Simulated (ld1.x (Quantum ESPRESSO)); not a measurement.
## uranium PAW: all-electron and pseudo phase curves

U (Z = 92), PAW, made with ld1.x (Quantum ESPRESSO) 7.5 (PBE, fully relativistic). Core [Rn], reference 5f3 6d1 7s0 7p0 (charge +2). Waves: 7s (bound, empty): rcut 3.10, rcutus 4.06 bohr; 7s channel at -0.7 Ry: rcut 3.10, rcutus 4.06 bohr; 7p (bound, empty): rcut 3.50, rcutus 4.50 bohr; 7p channel at 1.8 Ry: rcut 3.50, rcutus 4.50 bohr; 6d (bound): rcut 2.82, rcutus 3.66 bohr; 6d channel at 1 Ry: rcut 2.82, rcutus 3.66 bohr; 5f (bound): rcut 1.80, rcutus 2.42 bohr; 5f channel at 4.1 Ry: rcut 1.80, rcutus 2.42 bohr. Local part: all-electron potential smoothed inside 2.70 bohr (lloc = -2). Core correction: a·sin(br)/r model core inside 1.95 bohr. Augmentation charge: BESSEL, radius 1.64 bohr.

Open shells are filled in proportion to 2j + 1 (rel_dist='average').

The phase is arctan(r·u′/u) with u = r·R(r), unwrapped; energies in Ry, scanned from -3 to 5 Ry. A pole is an energy at which the radial function vanishes at the test radius. The pseudo phase is shifted by a multiple of π to meet the all-electron one at the reference energy, and phase errors are pseudo minus all-electron; the curves can meet again beyond the range given. Levels narrower than the energy grid can be missing from the lists of poles.

A narrow feature of the pseudo curve, probably an extra level, lies near -0.30 Ry in the s channel; the grid steps over it, so the window and error are not given (n/a).

| channel | radius (bohr) | reference energy (Ry) | poles, all-electron | poles, pseudo | unbroken range about the reference energy with phases within 0.05 rad | phase error 1 Ry above the reference energy (rad) |
| --- | --- | --- | --- | --- | --- | --- |
| s | 4.88 | -1.09 | -0.86, 1.59 | -0.86, 1.60, 4.11 | n/a | n/a |
| p1/2 | 4.88 | -0.81 | -0.39, 2.18 | -0.40, 2.12, 2.45 | below 0.4 | -0.018 |
| p3/2 | 4.88 | -0.72 | -2.49, -0.12, 2.63 | -0.14, 1.60, 2.65 | -2.5 to 0.8 | -0.011 |
| d3/2 | 4.88 | -1.07 | -1.00, 0.88, 3.87 | -1.00, 0.88, 3.14 | below -0.2 | -0.072 |
| d5/2 | 4.88 | -1.02 | -0.94, 0.95, 3.98 | -0.94, 0.95, 3.15 | below -0.2 | -0.070 |
| f5/2 | 4.88 | -1.22 | 0.45, 2.71 | 0.54, 2.77 | below -0.4 | +0.185 |
| f7/2 | 4.88 | -1.16 | -1.15, 0.47, 2.74 | -1.15, 0.56, 2.80 | below -0.4 | +0.185 |

The ghost test of this file was not conclusive.

Phases in the s channel:

```tsv
E (Ry)	all-electron	pseudo
-3.00	1.423	1.422
-2.76	1.412	1.412
-2.52	1.398	1.398
-2.28	1.380	1.379
-2.04	1.353	1.353
-1.80	1.310	1.310
-1.56	1.219	1.218
-1.32	0.836	0.836
-1.08	-1.240	-1.240
-0.84	-1.584	-1.584
-0.60	-1.697	-1.697
-0.36	-1.795	-1.798
-0.12	-1.951	-1.937
0.12	-2.426	-2.368
0.36	-3.864	-3.773
0.60	-4.396	-4.372
0.84	-4.552	-4.540
1.08	-4.627	-4.620
1.32	-4.674	-4.670
1.56	-4.709	-4.707
1.80	-4.739	-4.740
2.04	-4.768	-4.775
2.28	-4.802	-4.821
2.52	-4.847	-4.904
2.76	-4.921	-5.177
3.00	-5.092	-7.108
3.24	-5.870	-7.645
3.48	-7.314	-7.754
3.72	-7.609	-7.805
3.96	-7.707	-7.837
4.20	-7.758	-7.864
4.44	-7.790	-7.888
4.68	-7.813	-7.915
4.92	-7.832	-7.949
```

The calculation behind this took 3.6 s of wall time on one thread (processor not recorded).
